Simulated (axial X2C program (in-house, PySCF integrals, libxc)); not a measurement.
## Testing model relations on TsS

A bond curve at the PW91 level, with spin–orbit coupling, was computed with an in-house all-electron X2C program for linear molecules (integrals from PySCF) (basis Ts dyall-cv3z [14s16p11d8f1g], S dyall-av3z [9s8p3d2f] (cores contracted in-house)) for the state Ω = 3/2 (⟨Sz⟩ = 0.54, ⟨Lz⟩ = 0.96 at PW91). Its fit gives Re = 2.6039 Å, ωe = 312.9 cm⁻¹, ωexe = 1.04 cm⁻¹ and αe = 3.567e-04 cm⁻¹; the masses are 294.0000 and 31.9721 u. Two-component means X2C with spin–orbit coupling and atomic mean-field Coulomb and Gaunt terms.

**Question.** Find the reduced mass, Be and the force constant.

**Answer.** From the PW91 values: μ = 28.8362 u. Be = 16.8576/(μ Re²) = 0.08622 cm⁻¹. k = 5.8918×10⁻⁷ μ ωe² = 1.66 mdyn/Å.

**Question.** A Morse curve ties αe to the other constants (Pekeris). How well does that hold?

**Answer.** αe(Morse) = 6Be²/ωe × (√(ωexe/Be) − 1) = 3.525e-04 cm⁻¹; the PW91 curve gives 3.567e-04 cm⁻¹, a ratio of 0.99.

**Question.** Estimate the centrifugal constant by the Kratzer relation.

**Answer.** D = 4Be³/ωe² = 2.62e-08 cm⁻¹.

**Question.** The dipole moment p changes by 1.10 D/Å at Re. What harmonic infrared intensity follows?

**Answer.** I = 42.256 × (dp/dR)²/μ = 1.8 km/mol.

**Question.** Where do the fundamental and the first overtone lie?

**Answer.** ν(1←0) = ωe − 2ωexe = 310.8 cm⁻¹; ν(2←0) = 2ωe − 6ωexe = 619.6 cm⁻¹.

Occupations by symmetry block were frozen at the best pattern of an incomplete PBE0 search. Density functionals use the spin component along the axis (collinear). Without a current term, density functionals place determinants with orbital angular momentum somewhat too high.

Cost: the calculation behind this (2 atoms in its input) took 7.9 s (wall time) on one thread of Arm Neoverse N1. The host was shared, so the time is rough.
